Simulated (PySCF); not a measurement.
# Ce(III) with different ligands

Computed with PySCF 2.14.0, TPSS, def2-SVP on the ligands, density fitting, scalar-relativistic core potentials, no spin-orbit coupling, vacuum. The metal has lcecp-1-SVP with ECP47. Each complex is relaxed within the symmetry of a template of the same shape. Distances are means of the shortest metal–ligand contacts, charges and spins Mulliken's; removal energies are rigid, with the ligand's formal charge and no counterpoise, so too large; for an anion taken off a cation in vacuum most of it is the attraction of opposite charges, and multiply charged cations can part far more cheaply with an electron moved from ligand to metal. lcecp potentials hold a fixed number of 4f electrons in the core, out of states, spins and gaps.

Question: Order these by the energy to remove one first-named ligand, lowest first.
A. [Ce(H2O)2]3+
B. [Ce(NH3)2]3+
C. [Ce(C6H6)2]3+
D. [Ce(MeOH)2]3+

Answer: A (3.96), B (4.24), C (4.48), D (4.66).

Question: What else do they give?

Answer: 
| complex | point group | M–first ligand (Å) | charge on M (e) | removal of one first-named ligand (eV) | unstable modes (below −25 cm⁻¹) |
| --- | --- | --- | --- | --- | --- |
| [Ce(C6H6)2]3+ | C1 | 2.912 | 1.34 | 4.48 | not given |
| [Ce(MeOH)2]3+ | C2 | 2.294 | 2.07 | 4.66 | not given |
| [Ce(NH3)2]3+ | C1 | 2.519 | 2.15 | 4.24 | not given |
| [Ce(H2O)2]3+ | C1 | 2.353 | 2.25 | 3.96 | not given |

Moved off a saddle point of the template and relaxed again: [Ce(C6H6)2]3+, [Ce(NH3)2]3+, [Ce(H2O)2]3+. One start shape was tried for each, so a minimum needn't be the lowest isomer.

Time and hardware: 12 timed runs behind this (inputs of 7 to 25 atoms) took 1.1 s to 8.1 min of wall time each (median 23 s), on 2 to 8 threads of Arm Neoverse V2 or Intel Xeon 6975P-C (Granite Rapids). The hosts were shared, so the times are rough.
